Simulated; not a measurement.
The numbers below are computed, except where a source is named.
Hf51+, configuration [Ar] 3d3. Level of theory: scalar-relativistic Kohn-Sham, BLYP, spin-unpolarised, spherical densities, point nucleus (a radial shooting solver on a logarithmic mesh with Libxc functionals).

Normalised radial functions P(r) = r R(r), r in bohr:

r,3s,3d
0.00165,0.4493,0.0001
0.002048,0.5221,0.0003
0.002541,0.6016,0.0005
0.003179,0.6887,0.0008
0.003946,0.7733,0.0015
0.004897,0.8523,0.0027
0.006078,0.9162,0.0049
0.007543,0.9522,0.0087
0.009362,0.9431,0.0154
0.01162,0.8686,0.0273
0.01442,0.7071,0.0476
0.0179,0.4409,0.0821
0.02221,0.0648,0.1394
0.02757,-0.4016,0.2315
0.03421,-0.9005,0.3745
0.0428,-1.3384,0.5959
0.05312,-1.5318,0.8946
0.06593,-1.3460,1.2777
0.08183,-0.6966,1.7168
0.1016,0.3436,2.1412
0.126,1.4979,2.4389
0.1564,2.3536,2.4869
0.1942,2.5700,2.2132
0.241,2.1155,1.6663
0.2991,1.3129,1.0211
0.3712,0.5947,0.4850
0.4606,0.1863,0.1681
0.5717,0.0378,0.0398

3s: eigenvalue -5415.6 eV, 2 radial nodes at r = 0.0229, 0.0951 bohr, <r> = 0.198 bohr, 90 % of the charge inside 0.288 bohr. 3d: eigenvalue -4605.8 eV, 0 radial nodes, <r> = 0.173 bohr, 90 % of the charge inside 0.264 bohr.

Timing: the calculation behind this took 0.1 s of wall time on one thread (processor not recorded).
